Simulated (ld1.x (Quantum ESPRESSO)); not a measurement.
## Pseudopotential generation for manganese (Mn): PAW, PBEsol, scalar-relativistic.

The input file (ld1.x (Quantum ESPRESSO) 7.5):

```
&input
   title='Mn', zed=25., rel=1, dft='PBESOL', iswitch=3,
   config='[Ar] 3d5 4s2 4p0',
   nld=3, rlderiv=1.95, eminld=-8.0, emaxld=5.0, deld=0.04
 /
 &inputp
   pseudotype=3, lpaw=.true., tm=.true., lloc=-1, rcloc=0.95,
   nlcc=.true., new_core_ps=.true., rcore=0.75,
   which_augfun='BESSEL', rmatch_augfun=0.85,
   file_pseudopw='Mn.UPF', file_wfcaegen='ae.wfc', file_wfcncgen='nc.wfc', file_beta='beta', file_chi='chi', file_wfcusgen='us.wfc'
 /
6
3S  1  0   2.00   0.00  1.35  1.60  0.0
4S  2  0   2.00   0.00  1.35  1.60  0.0
3P  2  1   6.00   0.00  1.50  1.80  0.0
4P  3  1   0.00   0.00  1.50  1.80  0.0
3D  3  2   5.00   0.00  1.00  1.15  0.0
3D  3  2   0.00   3.85  1.00  1.15  0.0
 &test
   configts(1)='3s2 3p6 3d5 4s2 4p0'
 /
```

Command:

```bash
ld1.x < Mn.in > Mn.out
```

The program printed (shortened: banner, matrices, multipoles, cross overlaps and the repeated all-electron block are left out):

```
Program LD1 v.7.5
     --------------------------- All-electron run ----------------------------

     Mn
     scalar relativistic calculation

     atomic number is 25.00
     dft =PBESOL   lsd =0 sic =0 latt =0  beta=0.20 tr2=1.0E-14
     Exchange-correlation= PBESOL
                           (   1   4  10   8   0   0   0)
     mesh =1187 r(mesh) = 100.09544 a.u. xmin = -7.00 dx = 0.01250
     1 Ry =  13.60569312 eV, c = 137.03599908

     n l     nl                  e(Ry)          e(Ha)          e(eV)
     1 0     1S 1( 2.00)      -472.0547      -236.0274     -6422.6318
     2 0     2S 1( 2.00)       -54.6174       -27.3087      -743.1073
     2 1     2P 1( 6.00)       -46.2864       -23.1432      -629.7589
     3 0     3S 1( 2.00)        -6.2947        -3.1474       -85.6441
     3 1     3P 1( 6.00)        -4.0044        -2.0022       -54.4824
     3 2     3D 1( 5.00)        -0.4993        -0.2497        -6.7940
     4 0     4S 1( 2.00)        -0.3766        -0.1883        -5.1246
     4 1     4P 1( 0.00)        -0.0990        -0.0495        -1.3473

     final scf error:  8.7E-15 reached in  28 iterations

     Etot =   -2314.330920 Ry,   -1157.165460 Ha,  -31488.076280 eV

     Ekin =    2339.588539 Ry,    1169.794269 Ha,   31831.723693 eV
     Encl =   -5527.166570 Ry,   -2763.583285 Ha,  -75200.932189 eV
     Eh   =     974.781424 Ry,     487.390712 Ha,   13262.576924 eV
     Exc  =    -101.534313 Ry,     -50.767157 Ha,   -1381.444708 eV

     normalization and overlap integrals

     s(1S/1S) =  1.000000  <r> =   0.0609  <r2> =    0.0050  r(max) =   0.0400
     s(2S/2S) =  1.000000  <r> =   0.2797  <r2> =    0.0924  r(max) =   0.2331
     s(2P/2P) =  1.000000  <r> =   0.2473  <r2> =    0.0752  r(max) =   0.1885
     s(3S/3S) =  1.000000  <r> =   0.8522  <r2> =    0.8387  r(max) =   0.7361
     s(3P/3P) =  1.000000  <r> =   0.9048  <r2> =    0.9664  r(max) =   0.7547
     s(3D/3D) =  1.000000  <r> =   1.2237  <r2> =    2.0297  r(max) =   0.7642
     s(4S/4S) =  1.000000  <r> =   3.0808  <r2> =   11.0264  r(max) =   2.5058
     s(4P/4P) =  1.000000  <r> =   4.4782  <r2> =   24.1204  r(max) =   3.3825

     ------------------------ End of All-electron run ------------------------

     --------------------- Generating PAW atomic setup --------------------

      Generating local potential from pseudized AE potential:
      Matching radius rcloc =   0.9500

      Local pseudo, rcloc= 0.957 Estimated cut-off energy=    26.91 Ry

      Computing core charge for nlcc:

       r > 0.75 : true rho core
      Core charge pseudized with two Bessel functions
      Integrated core pseudo-charge :   0.94
      Wfc-us  3S rcutus= 1.618  Estimated cut-off energy=    21.35 Ry
      Wfc-us  4S rcutus= 1.618  Estimated cut-off energy=    44.10 Ry
      Wfc-us  3P rcutus= 1.788  Estimated cut-off energy=    27.10 Ry
      Wfc-us  4P rcutus= 1.788  Estimated cut-off energy=    51.45 Ry
      Wfc-us  3D rcutus= 1.140  Estimated cut-off energy=    87.42 Ry
      Wfc-us  3D rcutus= 1.140  Estimated cut-off energy=   133.68 Ry

     Required augmentation: BESSEL   radius:    0.850000
     Suggested rho cutoff for augmentation: 135.74 Ry

     Estimated PAW energy = -283.543089 Ryd

     ------------------- End of pseudopotential generation -------------------

     Computing logarithmic derivative in   1.93943
     Computing logarithmic derivative in   1.93943
     Computing the partial wave expansion
     R is outside the sphere for l=    0 j= 0.00
     R is outside the sphere for l=    0 j= 0.00
     R is outside the sphere for l=    1 j= 0.00
     R is outside the sphere for l=    1 j= 0.00
     R is outside the sphere for l=    2 j= 0.00
     R is outside the sphere for l=    2 j= 0.00

     ---------------------- Testing the pseudopotential ----------------------

     Mn
     scalar relativistic calculation

     atomic number is 25.00   valence charge is 15.00
     dft = SLA  PW   PSX  PSC   lsd =0 sic =0 latt =0  beta=0.20 tr2=1.0E-14
     mesh =1187 r(mesh) = 100.09544 xmin = -7.00 dx = 0.01250

     n l     nl             e AE (Ry)        e PS (Ry)    De AE-PS (Ry)
     1 0     3S   1( 2.00)       -6.29472       -6.29470       -0.00002
     2 1     3P   1( 6.00)       -4.00438       -4.00436       -0.00002
     3 2     3D   1( 5.00)       -0.49935       -0.49933       -0.00001
     2 0     4S   1( 2.00)       -0.37665       -0.37664       -0.00001
     3 1     4P   1( 0.00)       -0.09902       -0.09902       -0.00000

     eps = 1.4E-15  iter = 11

     Etot =   -2314.330920 Ry,   -1157.165460 Ha,  -31488.076280 eV
     Etotps =  -283.543090 Ry,    -141.771545 Ha,   -3857.800270 eV

     Ekin =     237.828868 Ry,     118.914434 Ha,    3235.826598 eV
     Encl =    -594.922339 Ry,    -297.461169 Ha,   -8094.330772 eV
     Ehrt =     175.084696 Ry,      87.542348 Ha,    2382.148646 eV
     Ecxc =    -101.534316 Ry,     -50.767158 Ha,   -1381.444742 eV
     (Ecc =      -1.651898 Ry,      -0.825949 Ha,     -22.475220 eV)

     ---------------------- End of pseudopotential test ----------------------
```

The ghost test of this file was not conclusive. Its overlap operator is not positive definite in a basis up to 400 Ry (lowest eigenvalue s -0.05, p -1.56), so the file is unfit for use: the generalised eigenproblem breaks down once the basis is large enough, and its test numbers describe a broken file.

Generation and configuration tests took about 1.5 s on one core of a shared server CPU.
